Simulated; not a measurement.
At2+, configuration [Hg] 6p3.

Method: Dirac Kohn-Sham, BLYP, spin-unpolarised, spherical densities, finite nucleus; open shells fill j = l - 1/2 first; Fermi nuclear charge, rms radius 5.5391 fm; computed with a radial shooting solver on a logarithmic mesh with Libxc functionals.

Energy parts (eV):
total: -623677.66
kinetic: 735318.94
electron-nucleus: -1584459.33
Hartree: 236787.48
exchange-correlation: -11324.74

Orbitals (lengths in bohr, moments of r in powers of bohr; <r^-3> diverges for s and p1/2; r(max) is where P^2 peaks):
| orbital | occ. | eigenvalue (eV) | <r^4> | <r^-3> | <1/r> | r(max) | small-component weight |
|---|---|---|---|---|---|---|---|
| 1s1/2 | 2 | -95697.94 | 2.957e-07 | - | 107.1 | 0.009301 | 1.06e-01 |
| 2s1/2 | 2 | -17349.11 | 0.00004169 | - | 26.67 | 0.05456 | 2.46e-02 |
| 2p1/2 | 2 | -16694.60 | 0.00002433 | - | 26.64 | 0.03964 | 2.48e-02 |
| 2p3/2 | 4 | -14094.21 | 0.00004100 | 26580 | 20.80 | 0.04771 | 2.15e-02 |
| 3s1/2 | 2 | -4245.825 | 0.001496 | - | 9.766 | 0.1536 | 8.34e-03 |
| 3p1/2 | 2 | -3947.151 | 0.001286 | - | 9.681 | 0.1428 | 8.30e-03 |
| 3p3/2 | 4 | -3360.982 | 0.001886 | 6371 | 8.150 | 0.1590 | 7.36e-03 |
| 3d3/2 | 4 | -2871.111 | 0.001222 | 1123 | 8.051 | 0.1231 | 7.25e-03 |
| 3d5/2 | 6 | -2747.825 | 0.001368 | 901.7 | 7.719 | 0.1274 | 7.00e-03 |
| 4s1/2 | 2 | -1013.345 | 0.03198 | - | 4.163 | 0.3440 | 2.92e-03 |
| 4p1/2 | 2 | -881.9053 | 0.03332 | - | 4.055 | 0.3408 | 2.83e-03 |
| 4p3/2 | 4 | -735.4885 | 0.04777 | 1601 | 3.525 | 0.3733 | 2.46e-03 |
| 4d3/2 | 4 | -521.5500 | 0.05338 | 259.0 | 3.335 | 0.3631 | 2.26e-03 |
| 4d5/2 | 6 | -494.2456 | 0.05928 | 202.8 | 3.218 | 0.3728 | 2.17e-03 |
| 4f5/2 | 6 | -215.4276 | 0.07888 | 46.53 | 2.906 | 0.3253 | 1.81e-03 |
| 4f7/2 | 8 | -208.9317 | 0.08333 | 43.94 | 2.861 | 0.3297 | 1.78e-03 |
| 5s1/2 | 2 | -203.7231 | 0.6927 | - | 1.771 | 0.7370 | 8.37e-04 |
| 5p1/2 | 2 | -156.6703 | 0.8958 | - | 1.653 | 0.7672 | 7.48e-04 |
| 5p3/2 | 4 | -126.7772 | 1.331 | 323.3 | 1.459 | 0.8418 | 6.31e-04 |
| 5d3/2 | 4 | -59.7430 | 3.084 | 38.18 | 1.199 | 0.9498 | 4.43e-04 |
| 5d5/2 | 6 | -55.8083 | 3.531 | 29.27 | 1.155 | 0.9778 | 4.17e-04 |
| 6s1/2 | 2 | -36.4070 | 23.75 | - | 0.6857 | 1.697 | 1.61e-04 |
| 6p1/2 | 2 | -25.2491 | 44.82 | - | 0.5844 | 1.921 | 1.18e-04 |
| 6p3/2 | 1 | -21.5482 | 69.19 | 39.16 | 0.5162 | 2.147 | 9.47e-05 |

The highest occupied level is 6p3/2 at -21.548 eV. For comparison, the ionisation energy in NIST's Atomic Spectra Database is 26.58 eV (semi-empirical). In exact Kohn-Sham theory the highest level is minus the ionisation energy, but local and semilocal functionals leave it too shallow, through self-interaction and a potential that decays too fast; potentials with the right tail come closer. The density falls to 0.001 e/bohr^3 at r = 3.99 bohr.

Beside tabulated values, note that spin-unpolarised runs miss the spin-polarisation part of the exchange energy of open shells.

Timing: the calculation behind this needed 0.23 s on one thread (processor not recorded).
